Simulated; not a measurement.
Input:

Input:
```yaml
crystal:
  periodic: [false, false, false]
  atoms:
    - {symbol: K, position_ang: [0.00000000, 0.00000000, 0.00000000]}
basis:
  gaussian:
    orbitals: def2-TZVPD
hamiltonian:
  xc: {name: CAM-B3LYP}
total_charge: -1
scf: {lower_state_search: full}
```

Task: What final total energy does it print?

Result: -599.94538 Eh (CAM-B3LYP/def2-TZVPD). The basis has 36 functions.
